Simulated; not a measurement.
CH$_{4}$AlFO, SMILES `[OH][AlH][CH2]F`. Charge 0, multiplicity 1.

Cartesian coordinates in Å:
```
O -1.855 0.670 0.008
Al -0.193 0.676 -0.332
C 0.781 -0.906 0.340
F 2.139 -0.814 0.010
H -2.460 1.362 -0.250
H 0.484 1.866 -1.125
H 0.397 -1.843 -0.081
H 0.708 -1.010 1.430
```

(1) What are the harmonic wavenumbers in cm⁻¹ at PBE0-D4/def2-TZVP (finite differences of forces, unscaled)? (Estimate.)

(2) Is this a minimum?

(3) Give the ideal-gas thermochemistry at 298.15 K and 1 bar (rigid rotor, harmonic oscillator; point group Cs, symmetry number 1).

(4) And at 400, 500, 600, 800 and 1000 K?

Results:

(1) The program gave: 46, 137, 265, 341, 441, 564, 633, 662, 687, 867, 1035, 1236, 1274, 1453, 1940, 3025, 3070, 3964.

(2) Yes, all 18 modes are real.

(3) Zero-point energy 129.5 kJ/mol; H(298) − E = 148.1 kJ/mol; entropy 325.0 J/(mol·K), of which translation 163.2, rotation 105.8, vibration 56.1; G(298) − E = 51.2 kJ/mol. Modes under 100 cm⁻¹ are hindered rotations or soft bends, so the harmonic entropy is rough.

(4) 
```
T (K)  H − E (kJ/mol)  S (J/mol/K)  G − E (kJ/mol)
  400           158.1        353.9            16.6
  500           169.3        378.7           -20.1
  600           181.4        400.8           -59.1
  800           207.9        438.9          -143.2
 1000           236.6        470.8          -234.2
```

Wall times of runs on this molecule (8 atoms): PBE0-D4/def2-TZVP relaxation, 96 s; PBE0-D4/def2-TZVP vibrational analysis, 99 s. They ran on 2 threads of Arm Neoverse V1. The hosts were shared with other jobs. The program was a development build.
